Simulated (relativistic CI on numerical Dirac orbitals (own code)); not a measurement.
Calculated levels, Sg II

These numbers are calculated, not measured: Dirac-Coulomb-Breit CI, KLI orbitals optimised for each configuration, QED by a radiative potential, valence Slater integrals scaled by 0.85, P86 correlation energy added to each configuration (own radial code, finite nucleus).

Configurations in the expansion (outside the closed core [Rn] 5f14): 6d³7s², 6d⁴7s, 6d⁵, 6d³7s7p, 6d²7s²7p, 6d⁴7p, 6d³7s7d, 6d²7s²6f, 6d²7s²8s, 6d⁴7d, 6d²7s²8p, 6d³7s8s, 6d⁴6f, 6d7s²7p², 6d7s7p³, 7s²7p³, 6d7s7p²7d, 7s²6f7p², 7s²7p²8s. Double excitations out of closed p, d and f shells are left out; levels of such configurations are missing from the list, as are those of other unlisted configurations, and high levels can miss mixing partners.

The lowest level is 6d³7s² ⁴F3/2, with 62 % of that term; Hund's rules for 6d³7s² give ⁴F with J = 3/2, in agreement.

| No. | Configuration | Term | J | E (eV) | % | Next component (%) | Lifetime (s) |
| --- | --- | --- | --- | --- | --- | --- | --- |
| 1 | 6d³7s² | ⁴F | 3/2 | 0.0000 | 62 | 21 ²D |  |
| 2 | 6d⁴(5D)7s | ⁶D | 1/2 | 0.3402 | 44 | 31 ⁴P |  |
| 3 | 6d³7s² | ⁴F | 5/2 | 0.6746 | 77 | 9 ²D | 2.00e-01 |
| 4 | 6d⁴(5D)7s | ⁶D | 3/2 | 0.6775 | 43 | 21 6d³7s² ⁴P |  |
| 5 | 6d³7s² | ⁴F | 7/2 | 1.1206 | 57 | 15 ²G | 7.52e-01 |
| 6 | 6d⁴(5D)7s | ⁶D | 3/2 | 1.1333 | 47 | 23 6d³7s² ⁴P |  |
| 7 | 6d⁴(5D)7s | ⁶D | 1/2 | 1.1605 | 44 | 34 6d³7s² ⁴P | 5.13e-01 |
| 8 | 6d⁴(5D)7s | ⁶D | 5/2 | 1.1640 | 85 | 6 ⁴P | 3.79e-01 |
| 9 | 6d³7s² | ⁴F | 9/2 | 1.3664 | 36 | 24 ²G | 6.55e+00 |
| 10 | 6d⁴(5D)7s | ⁶D | 7/2 | 1.5042 | 80 | 7 6d³7s² ⁴F | 8.65e-01 |
| 11 | 6d³7s² | ⁴P | 5/2 | 1.5898 | 52 | 21 6d⁴7s ⁴P |  |
| 12 | 6d⁴(5D)7s | ⁶D | 9/2 | 1.7545 | 58 | 15 6d³7s² ²G |  |
| 13 | 6d³7s² | ²G | 7/2 | 2.0173 | 48 | 20 ⁴F | 7.68e-02 |
| 14 | 6d³7s² | ²D | 3/2 | 2.0411 | 37 | 13 ⁴F | 4.67e-02 |
| 15 | 6d³7s² | ²D | 5/2 | 2.2417 | 50 | 29 6d⁴7s ²D | 1.64e-01 |
| 16 | 6d³7s² | ²H | 9/2 | 2.3507 | 37 | 29 ⁴F |  |
| 17 | 6d³7s² | ²P | 1/2 | 2.3607 | 63 | 16 6d⁴7s ²P |  |
| 18 | 6d³7s² | ²F | 5/2 | 2.6035 | 39 | 24 6d⁴7s ²F |  |
| 19 | 6d⁴(3H)7s | ⁴H | 7/2 | 2.7574 | 50 | 28 ⁴G |  |
| 20 | 6d³(4F)7s<5F>7p | ⁶G° | 3/2 | 2.7843 | 55 | 22 ⁴F° |  |
| 21 | 6d²(3F)7p | ⁴G° | 5/2 | 2.8545 | 33 | 23 ²F° |  |
| 22 | 6d³7s² | ²F | 7/2 | 2.8933 | 41 | 26 6d⁴7s ²F |  |
| 23 | 6d⁴(3H)7s | ⁴H | 9/2 | 2.9265 | 50 | 29 ⁴G |  |
| 24 | 6d³(4F)7s<5F>7p | ⁴D° | 1/2 | 2.9494 | 30 | 18 6d²7s²7p ⁴D° | 7.85e-07 |
| 25 | 6d⁴(3P)7s | ⁴P | 1/2 | 2.9729 | 23 | 20 ⁴D |  |
| 26 | 6d⁴(3G)7s | ⁴G | 5/2 | 3.0634 | 54 | 17 ⁴F |  |
| 27 | 6d³7s² | ²H | 11/2 | 3.1040 | 78 | 7 6d⁴7s ⁴H |  |
| 28 | 6d⁴(3F)7s | ⁴F | 3/2 | 3.1164 | 36 | 31 ⁴D |  |
| 29 | 6d³(2P)7s<3P>7p | ⁴P° | 1/2 | 3.2238 | 20 | 17 6d²7s²7p ⁴P° |  |
| 30 | 6d⁴(3H)7s | ⁴H | 11/2 | 3.2557 | 60 | 25 ⁴G |  |

Energies count from the lowest computed level; ° marks odd parity; lifetimes are radiative, by E1, M1, E2 decay to levels of this space only; some are left blank where a channel outside the calculation adds to the decay or the decay crosses a small, uncertain gap. Percentages are summed over parent terms; the parents shown are those of the largest component, closed shells are left out there, and <> holds an intermediate term.

The mean weight of the leading LS term, summed over parents, in these 30 levels is 50 %, and that of the leading jj configuration (from the same eigenvectors) 52 %.

Correlation outside the listed configurations is missing or only estimated: errors of thousands of cm⁻¹ between configurations and terms are usual at this charge. Rates and lifetimes follow the computed energies and can be off by large factors. The fine structure of a lone outer electron comes out too small, for d and f at times inverted, and misplaced configurations move strength between like terms.

LS names give the leading component of a level, which can be under half, so a name can repeat, a term be missing and a line seem to break the LS rules.

Cost: the calculation behind this needed 2.9 s of wall time on one thread of Intel Xeon 6975P-C (Granite Rapids). The host was shared, so the time is rough.
